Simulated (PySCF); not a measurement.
Positional isomers: benzothiophene fluoro+silyl. Gas-phase values, no solvent. Strings in code marks are SMILES.

Method: PBE-D3(BJ)/def2-TZVP // PBE-D3(BJ)/def2-SVP run with PySCF. Excitations are Tamm–Dancoff values on a coarser integration grid. The basis has no diffuse functions, so Rydberg states are missing or too high.

A: `c1cc2cc(F)sc2cc1[SiH3]`
B: `Fc1cc2sccc2cc1[SiH3]`
C: `c1c([SiH3])c2ccsc2cc1F`
D: `Fc1cc2c([SiH3])cccc2s1`

Pick the species with the lowest T1 excitation (TDA).

C (3.06 eV); next is B (3.20 eV).
